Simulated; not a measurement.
Reactions of ClGaH₃NS (`[NH2][Ga]([SH])[Cl]`).

Gas-phase electronic energies from the program, PBE0-D4/def2-TZVP geometries. CBS: MP2 limit from def2 TZ/QZ plus the TZ coupled-cluster correction, frozen cores. This one scheme is used for every species. For Ga outer-core shells are correlated without core-valence functions, which leaves a few kJ/mol of doubt a bond. Scalar relativity is left out up to krypton. One conformer a species, not always the lowest.

**Question.** Order these by ΔE at CCSD(T)/CBS, lowest first. (An estimate is asked.)
A. `[NH2][Ga]([SH])[Cl]` + `BF` → `[F][Ga]([SH])[Cl]` + `BN`
B. `[NH2][Ga]([SH])[Cl]` + `OB1OC1Cl` → `[NH2][Ga]([Cl])[Cl]` + `OB1OC1S`
C. `[NH2][Ga]([SH])[Cl]` + NH₃ → `[NH2][Ga]([NH2])[SH]` + HCl
D. `[NH2][Ga]([SH])[Cl]` + CH₃OH → `C[O][Ga]([NH2])[Cl]` + H₂S
E. `[NH2][Ga]([SH])[Cl]` + H₂ → `[SH][GaH][Cl]` + NH₃
F. `[NH2][Ga]([SH])[Cl]` + `BO[SiH3]` → `[SH][GaH][Cl]` + `BO[SiH2]N`
G. `[NH2][Ga]([SH])[Cl]` + NH₃ → `[NH2][Ga]([NH2])[Cl]` + H₂S
H. `[NH2][Ga]([SH])[Cl]` + CH₄ → `[CH3][Ga]([NH2])[SH]` + HCl

**Answer.** B (-44.2 kJ/mol), A (-35.5 kJ/mol), F (-26.8 kJ/mol), E (+21.6 kJ/mol), D (+36.3 kJ/mol), G (+52.7 kJ/mol), C (+87.2 kJ/mol), H (+127.2 kJ/mol).

Largest T1 diagnostic: 0.014, for `OB1OC1S`.

Wall-clock times of runs on species here: PBE0-D4/def2-TZVP vibrational analysis (19 runs), 0.15 s to 2.7 min each. They ran on 2 to 4 threads of various AMD EPYC, Arm Neoverse and Intel Xeon processors (where recorded), plus one NVIDIA H100 GPU for one of the runs. Some shared hosts and GPUs; development build.
